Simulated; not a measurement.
Relaxed structures of C₂H₄NSi (charge -1), closed shell (PBE0-D4/def2-TZVPD; forces vanish, vibrations not checked; lower isomers may exist, and structures with a doubtful reference or unclear bonds are left out; Å). Computed with an electronic-structure code (basis: def2-TZVPPD); correlated methods freeze the cores.

(1) Rank them by CCSD(T) energy, lowest first, and give each one's height above the lowest. Links in brackets join atoms within 1.22 times the sum of their covalent radii (1.1 for two metals). (To be estimated.)
A.
C₂H₄NSi ([CH2][N][C][SiH2]), total charge -1
```
8
angstrom
C -0.2397 2.0232 0.0024
Si 0.5368 -2.2034 -0.5292
C 0.1081 -0.4465 -0.1557
N -0.0689 0.7200 -0.0935
H -0.0469 2.6316 -0.8731
H -0.8613 2.4027 0.8041
H 1.2129 -2.5655 0.7925
H -0.8182 -2.8405 -0.2247
```
B.
C₂H₄NSi ([NH2][C][C][SiH2]), total charge -1
```
8
angstrom
C -0.2920 0.3959 -0.0821
Si -1.1061 1.9913 -0.6423
C 0.0828 -0.7207 0.2359
N 0.4824 -1.9628 0.6374
H -0.0354 2.4225 -1.6574
H -0.5954 2.8992 0.4869
H 1.4637 -2.1448 0.4700
H -0.0708 -2.7118 0.2391
```
C.
C₂H₄NSi ([CH2][Si][CH][NH]), total charge -1
```
8
angstrom
C -0.5286 1.2623 -0.0437
Si -0.5406 0.2014 1.3647
C 0.6267 -1.1354 0.5895
N 1.0125 -2.2183 1.1601
H 0.9761 -0.9150 -0.4433
H -1.0821 2.2027 -0.0775
H 1.6253 -2.7555 0.5393
H 0.0220 1.0623 -0.9691
```

T1 diagnostic: at most 0.019. The restricted Hartree–Fock reference is unstable towards an unrestricted one at one or more of these structures.

Answers

(1) The calculation gives: C (0.0 kJ/mol), B (57.7 kJ/mol), A (64.6 kJ/mol). Heights count from the lowest.

For scale, one of the runs: CCSD(T)/def2-TZVPPD, 227 basis functions, launched by `dft run in.yaml --threads 2 --pin off --events-out ev --progress --plain --max-ram 4352MiB`. Time: 110 s of wall clock on 2 CPU threads of an Arm Neoverse V2; the host was shared. Peak host memory: 3.7 GiB.
